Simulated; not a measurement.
`C[B-]1(F)OC=CC=[O+]1`, charge 0, multiplicity 1.

(1) Give a relaxed structure at PBE0-D4/def2-TZVP. (An estimate is asked.)

## Answers

(1) Computed: 
Cartesian coordinates in Å:
```
C -0.6108 -0.9083 1.9192
B -0.6601 -0.4626 0.4058
F -1.7798 -0.8096 -0.3126
O -0.5453 1.0705 0.2868
C 0.0299 1.6089 -0.7075
C 0.8052 0.9143 -1.6202
C 1.0618 -0.4164 -1.3376
O 0.5347 -1.0492 -0.3727
H 0.3096 -0.5949 2.4191
H -1.4524 -0.4822 2.4715
H -0.6811 -1.9961 2.0005
H -0.0857 2.6913 -0.7829
H 1.2881 1.4166 -2.4438
H 1.7860 -0.9823 -1.9258
```
Point group Cs.
This is one stationary point; other conformers may exist.

Wall time of a run on this molecule: PBE0-D4/def2-TZVP vibrational analysis, 6.8 min. It ran on 4 threads of Arm Neoverse V2. Shared host; development build.
